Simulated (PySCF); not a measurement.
## Electron correlation in Ge⁻ (germanium, charge -1)

[Ar] 3d10 4s2 4p3, high-spin 4S determinant. All numbers are calculated (PySCF 2.14, the spin-free X2C one-electron Hamiltonian (Gaussian nucleus), in x2c-TZVPPall with one added diffuse shell each of s, p, d type (7s6p5d1f, 57 functions)). Frozen: [Ne]; 23 electrons correlated.

| level | correlation energy (mhartree) |
| --- | --- |
| CCSD | -330.75 |
| (T) | -10.03 |
| CCSD(T) | -340.78 |

Diagnostics: T1 = 0.0078, D1 = 0.0211, largest double amplitude 0.043.

Cost of the coupled-cluster step: roughly 18 core-seconds, for 23 correlated electrons.

This basis was not built for core-valence correlation, so the inner-shell part is incomplete.
